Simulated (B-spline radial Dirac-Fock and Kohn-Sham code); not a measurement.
## Form factor and incoherent scattering function of Np⁵⁹⁺

System: the Np⁵⁹⁺ ion in the configuration [Ar] 3d10 4s2 4p4.

Method: Dirac-Fock orbitals of the configuration average with a finite nucleus. Computed with a B-spline atomic structure program. f₀ is the Fourier transform of the spherical electron density, S the Waller-Hartree incoherent function, and s = sin θ/λ.

| s (Å⁻¹) | f₀ | S |
| --- | --- | --- |
| 0 | 34.000 | 0.000 |
| 0.09 | 33.940 | 0.062 |
| 0.11 | 33.910 | 0.092 |
| 0.13 | 33.875 | 0.128 |
| 0.15 | 33.834 | 0.171 |
| 0.18 | 33.761 | 0.245 |
| 0.22 | 33.644 | 0.363 |
| 0.26 | 33.505 | 0.504 |
| 0.31 | 33.300 | 0.709 |
| 0.37 | 33.011 | 0.995 |
| 0.44 | 32.617 | 1.378 |
| 0.52 | 32.098 | 1.874 |
| 0.63 | 31.277 | 2.635 |
| 0.75 | 30.264 | 3.540 |
| 0.89 | 28.962 | 4.650 |
| 1.06 | 27.275 | 6.018 |
| 1.27 | 25.135 | 7.663 |
| 1.51 | 22.752 | 9.425 |
| 1.81 | 20.030 | 11.420 |
| 2.16 | 17.312 | 13.465 |
| 2.57 | 14.706 | 15.528 |
| 3.07 | 12.145 | 17.684 |
| 3.67 | 9.708 | 19.922 |

f₀ starts at the number of electrons, 34, and has fallen to half at s ≈ 2.21 Å⁻¹. The sum of ⟨r²⟩ over the electrons is 1.008 bohr².
